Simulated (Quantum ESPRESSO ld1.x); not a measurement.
Q: The aim is neutral americium in [Rn] 5f7 7s2. This ld1.x (Quantum ESPRESSO 7.5) run was made with `OMP_NUM_THREADS=1 ld1.x < ld1.in > ld1.out`. Can the result be used? Name any fault.

```
 &input
    zed=95.0,
    iswitch=1,
    rel=1,
    dft='BLYP',
    config='[Rn] 5f7 7s2',
    atom='Am',
    prefix='ld1',
    max_out_wfc=37,
    file_charge='ld1.rho',
 /
```

Output (excerpt):

```
     Program LD1 v.7.5 starts

     --------------------------- All-electron run ----------------------------

     scalar relativistic calculation

     atomic number is 95.00
     dft =BLYP   lsd =0 sic =0 latt =0  beta=0.20 tr2=1.0E-14
     Exchange-correlation= BLYP
                           (   1   3   1   3   0   0   0)
     mesh =2145 r(mesh) =  99.29777 a.u. xmin = -8.00 dx = 0.00800
     1 Ry =  13.60569312 eV, c = 137.03599908

     n l     nl                  e(Ry)          e(Ha)          e(eV)
     1 0     1S 1( 2.00)     -9236.6867     -4618.3434   -125671.5248
     2 0     2S 1( 2.00)     -1748.3945      -874.1973    -23788.1195
     2 1     2P 1( 6.00)     -1433.9816      -716.9908    -19510.3132
     3 0     3S 1( 2.00)      -445.8956      -222.9478     -6066.7191
     3 1     3P 1( 6.00)      -359.3725      -179.6862     -4889.5114
     4 0     4S 1( 2.00)      -115.6547       -57.8273     -1573.5618
     4 1     4P 1( 6.00)       -87.4559       -43.7280     -1189.8988
     3 2     3D 1(10.00)      -288.4080      -144.2040     -3923.9908
     5 0     5S 1( 2.00)       -25.9486       -12.9743      -353.0491
     5 1     5P 1( 6.00)       -17.0907        -8.5453      -232.5306
     4 2     4D 1(10.00)       -60.4914       -30.2457      -823.0269
     6 0     6S 1( 2.00)        -3.7215        -1.8607       -50.6330
     5 2     5D 1(10.00)        -8.1514        -4.0757      -110.9050
     4 3     4F 1(14.00)       -32.3733       -16.1866      -440.4605
     6 1     6P 1( 6.00)        -1.6644        -0.8322       -22.6455
     5 3     5F 1( 7.00)        -0.1691        -0.0846        -2.3013
     7 0     7S 1( 2.00)        -0.2780        -0.1390        -3.7819

     final scf error:  9.6E-15 reached in  34 iterations

     Etot =  -60783.494315 Ry,  -30391.747158 Ha, -827001.570596 eV

     Ekin =   72649.626636 Ry,   36324.813318 Ha,  988448.525514 eV
     Encl = -154945.218398 Ry,  -77472.609199 Ha,-2108137.092392 eV
     Eh   =   22515.629576 Ry,   11257.814788 Ha,  306340.746482 eV
     Exc  =   -1003.532130 Ry,    -501.766065 Ha,  -13653.750201 eV
```

A: Yes, it can be used (harmless). The line at issue: atom='Am'. atom and zed name the same element, and the result equals that of the sound run.

Run times: two timed runs behind this needed 0.83 s of wall time each, on one thread (processor not recorded).
